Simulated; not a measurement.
Reaction (ligand exchange at the Si–O bond): `C[SiH](S)O[SiH3]` + `[OH][Mg][OH]` → `[OH][Mg][O][SiH3]` + `C[SiH](O)S`

Isolated molecules relaxed with PBE0-D4/def2-TZVP; ΔE leaves out vibrations. CCSD(T)/CBS is the MP2 limit (def2-TZVPP, def2-QZVPP) plus CCSD(T) − MP2 in def2-TZVPP, frozen cores. Functionals use def2-TZVPP. B3LYP here is the variant with VWN-RPA as its local correlation; programs differ in this. For Mg outer-core shells are correlated without core-valence functions, which leaves a few kJ/mol of doubt a bond. One conformer a species, not always the lowest.

| level | ΔE (kJ/mol) | difference from CCSD(T)/CBS |
| --- | --- | --- |
| PBE-D4 | -18.6 | 2.2 |
| r2SCAN-D4 | -21.0 | -0.2 |
| PBE0-D4 | -19.1 | 1.7 |
| B3LYP-D4 | -15.3 | 5.5 |
| ωB97X-V | -18.6 | 2.2 |
| ωB97M-V | -18.5 | 2.3 |
| B2PLYP | -22.0 | -1.2 |
| PBE | -23.5 | -2.7 |
| r2SCAN | -22.6 | -1.8 |
| PBE0 | -23.7 | -2.9 |
| B3LYP | -23.1 | -2.3 |
| HF/def2-TZVPP | -24.5 | -3.7 |
| MP2/def2-TZVPP | -20.2 | 0.6 |
| SCS-MP2/def2-TZVPP | -21.3 | -0.5 |
| CCSD/def2-TZVPP | -22.0 | -1.2 |
| CCSD(T)/def2-TZVPP | -21.8 | -1.0 |
| HF/def2-QZVPP | -24.6 | -3.8 |
| MP2/def2-QZVPP | -19.6 | 1.2 |
| SCS-MP2/def2-QZVPP | -20.8 | 0.0 |
| HF/CBS(def2) | -24.7 | -3.9 |
| MP2/CBS(def2) | -19.1 | 1.7 |
| CCSD/CBS(def2) | -21.0 | -0.2 |
| CCSD(T)/CBS | -20.8 | 0 |

Largest T1 diagnostic among the species: 0.011.

The D4 term adds +7.8 kJ/mol with B3LYP and +4.6 kJ/mol with PBE0; it sums over pairs of atoms, weighted by their polarisabilities, and B3LYP, whose exchange is more repulsive, gets the larger term.

CCSD(T)/CBS has its own doubt, a few kJ/mol and more with outer-core shells, so smaller differences from it don't rank the levels.

Wall times of runs on species here (5 to 13 atoms): PBE-D4/def2-TZVPP single point (4 runs), 0.6 to 4.2 s each on 2 to 4 threads; B97M-V/def2-TZVPP single point (3 runs), 2 to 12 s each on 2 to 4 threads; MP2/def2-QZVPP single point (3 runs), 9 to 42 s each on 2 to 4 threads; CCSD(T)/def2-QZVPP single point, 85 s on 4 threads. They ran on Arm Neoverse V1 or Arm Neoverse V2. The hosts were shared with other jobs. The program was a development build.
